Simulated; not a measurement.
The numbers below are computed, except where a source is named.
P7+, configuration [He] 2s2 2p4 (the NIST ground configuration). Level of theory: scalar-relativistic Kohn-Sham, MS2 meta-GGA, spin-polarised, spherical densities, finite nucleus; open shells are filled with parallel spins first; meta-GGA in the generalised Kohn-Sham scheme; Fermi nuclear charge, rms radius 3.1889 fm (a radial shooting solver on a logarithmic mesh with Libxc functionals).

Radial electron density D(r) = 4 pi r^2 rho(r):

```
   r/bohr * D(r) (the largest magnitude, 17, reaches the edge; | marks zero)
 0.008923 |     *
 0.009901 |      *
   0.0109 |       *
  0.01209 |        *
  0.01331 |          *
  0.01465 |            *
  0.01626 |              *
   0.0179 |                *
   0.0197 |                   *
  0.02186 |                      *
  0.02406 |                         *
  0.02649 |                            *
  0.02939 |                               *
  0.03235 |                                   *
  0.03561 |                                      *
  0.03951 |                                          *
  0.04349 |                                             *
  0.04788 |                                                *
  0.05312 |                                                   *
  0.05848 |                                                     *
  0.06437 |                                                      *
  0.07142 |                                                      *
  0.07862 |                                                     *
  0.08724 |                                                   *
  0.09603 |                                                 *
   0.1057 |                                             *
   0.1173 |                                         *
   0.1291 |                                      *
   0.1421 |                                  *
   0.1577 |                               *
   0.1736 |                              *
   0.1911 |                             *
    0.212 |                              *
   0.2334 |                                *
   0.2569 |                                  *
    0.285 |                                     *
   0.3138 |                                       *
   0.3454 |                                         *
   0.3832 |                                        *
   0.4218 |                                       *
   0.4643 |                                   *
   0.5152 |                               *
   0.5672 |                         *
   0.6293 |                   *
   0.6927 |              *
   0.7625 |         *
   0.8461 |     *
   0.9314 |   *
    1.025 | *
    1.138 |*
    1.252 *
    1.378 *
    1.529 *
    1.684 *
```

D(r) has 2 maxima, at r = 0.0686, 0.362 bohr, and minima at 0.190 bohr, inside which lie 2.22 electrons.

Cost: the calculation behind this took 0.05 s (wall time) on one thread (processor not recorded).
